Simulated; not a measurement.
Correlation energies from several functionals, in hartree. Species: Si2+ [Ne] 3s2; Ag35+ [Ne] 3s2; Li [He] 2s1. Calculated with a radial shooting solver on a logarithmic mesh with Libxc functionals: non-relativistic Kohn-Sham, exchange-only PBE, spin-polarised, spherical densities, point nucleus. Every spin shell is full or empty, so the densities are truly spherical. Functionals are evaluated on that one density, not self-consistently.

functional      Si2+     Ag35+         Li
PW92        -0.96720   -1.4657   -0.15050
VWN5        -0.97183   -1.4708   -0.15118
PBEsol      -0.51280  -0.60776  -0.064016
P86         -0.49414  -0.80675  -0.051923
OP (B88)    -0.47852  -0.59601  -0.061814
revTPSS     -0.44925  -0.51494  -0.051941
r2SCAN      -0.44129  -0.52946  -0.045997
B95         -0.51672  -0.80373  -0.053798

Time and hardware: 3 timed runs behind this needed 0.12 to 0.17 s of wall time each, on one thread (processor not recorded).
